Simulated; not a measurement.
System: RbCl (charge 0, singlet). SMILES: [Cl][Rb]
Coordinates optimised at B3LYP-D3(BJ)/def2-TZVP:
```
Rb
Cl 1 2.8664
```
Charge 0, spin multiplicity 1.

Wanted: atomisation energy, in kcal/mol. Set-up: STO-3G and 3-21G all-electron and non-relativistic; no spin-orbit coupling; def2 sets with scalar-relativistic core potentials past Kr; open shells spin-unrestricted; atomisation electronic, to ground-state atoms. First-principles rows: single points at B3LYP-D3(BJ) geometries.

```csv
species,coefficient,"E at HF/STO-3G, Eh","E at PBE0/def2-TZVPD, Eh"
[Cl][Rb],-1,-3362.33892,-484.23282
Cl atom,+1,-454.54219,-459.99797
Rb atom,+1,-2907.60427,-24.08178
```

 1 Eh = 627.5095 kcal/mol.

Q: Compute it at each level from the table.

A: 
- HF/STO-3G: the sum of coefficient times E is 0.19246 Eh, or 120.77 kcal/mol. Result: 120.8 kcal/mol.
- PBE0/def2-TZVPD: the sum of coefficient times E is 0.15307 Eh, or 96.05 kcal/mol. Result: 96.1 kcal/mol.
